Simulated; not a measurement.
Results of a calculation; reference values are marked as such.
The gadolinium ion Gd3+, configuration [Xe] 4f7 (the NIST ground configuration).

Level of theory: Dirac Kohn-Sham, LDA (Slater exchange, Perdew-Zunger correlation), spin-unpolarised, spherical densities, finite nucleus; open shells fill j = l - 1/2 first; Fermi nuclear charge, rms radius 5.1569 fm (a radial shooting solver on a logarithmic mesh with Libxc functionals).

Energy parts (hartree):
part                       energy
total                 -11270.3071
kinetic                12285.2319
electron-nucleus      -27636.0283
Hartree                 4321.9969
exchange-correlation    -241.5075

Orbitals (lengths in bohr, moments of r in powers of bohr):
| orbital | occ. | eigenvalue (hartree) | <r^2> | <r^4> | <r> |
|---|---|---|---|---|---|
| 1s1/2 | 2 | -1838.202 | 0.0006559 | 1.144e-06 | 0.02192 |
| 2s1/2 | 2 | -304.1747 | 0.01023 | 0.0001813 | 0.09282 |
| 2p1/2 | 2 | -289.0172 | 0.007422 | 0.0001120 | 0.07749 |
| 2p3/2 | 4 | -263.4758 | 0.008656 | 0.0001471 | 0.08432 |
| 3s1/2 | 2 | -68.11731 | 0.06831 | 0.007060 | 0.2443 |
| 3p1/2 | 2 | -61.52671 | 0.06359 | 0.006410 | 0.2338 |
| 3p3/2 | 4 | -56.28980 | 0.07068 | 0.007860 | 0.2469 |
| 3d3/2 | 4 | -44.85544 | 0.05639 | 0.005685 | 0.2188 |
| 3d5/2 | 6 | -43.71322 | 0.05837 | 0.006055 | 0.2229 |
| 4s1/2 | 2 | -14.43207 | 0.3458 | 0.1742 | 0.5533 |
| 4p1/2 | 2 | -11.86621 | 0.3636 | 0.1980 | 0.5650 |
| 4p3/2 | 4 | -10.69493 | 0.4027 | 0.2429 | 0.5949 |
| 4d3/2 | 4 | -6.45720 | 0.4617 | 0.3472 | 0.6306 |
| 4d5/2 | 6 | -6.24555 | 0.4771 | 0.3709 | 0.6411 |
| 5s1/2 | 2 | -2.74745 | 1.968 | 5.681 | 1.324 |
| 5p1/2 | 2 | -2.02920 | 2.442 | 9.019 | 1.470 |
| 5p3/2 | 4 | -1.86115 | 2.735 | 11.30 | 1.556 |
| 4f5/2 | 6 | -1.25817 | 0.9261 | 2.208 | 0.8468 |
| 4f7/2 | 1 | -1.23015 | 0.9519 | 2.343 | 0.8579 |
| 5d3/2 | 0 | -0.92296 | 5.193 | 43.49 | 2.129 |
| 5d5/2 | 0 | -0.90643 | 5.361 | 46.24 | 2.164 |
| 6s1/2 | 0 | -0.82687 | 10.51 | 156.0 | 3.072 |
| 6p1/2 | 0 | -0.64608 | 13.93 | 276.6 | 3.530 |
| 6p3/2 | 0 | -0.61452 | 15.20 | 328.5 | 3.687 |
| 5f5/2 | 0 | -0.33121 | 24.93 | 982.7 | 4.674 |
| 5f7/2 | 0 | -0.33042 | 25.11 | 996.1 | 4.691 |

The highest occupied level is 4f7/2 at -33.474 eV. The electron density at the nucleus is 6.259e+05 e/bohr^3. Summed over all electrons, <r^2> = 35.20 bohr^2, which gives a Langevin (diamagnetic) susceptibility term of -27.9 x 10^-6 cm^3/mol. For comparison, the ionisation energy in NIST's Atomic Spectra Database is 44.4 eV (semi-empirical). In exact Kohn-Sham theory the highest level is minus the ionisation energy, but local and semilocal functionals leave it too shallow, through self-interaction and a potential that decays too fast; potentials with the right tail come closer. The density falls to 0.001 e/bohr^3 at r = 3.25 bohr.

Beside tabulated values, note that spin-unpolarised runs miss the spin-polarisation part of the exchange energy of open shells.

Run time: the run behind this took 0.25 s (wall time) on one thread (processor not recorded).
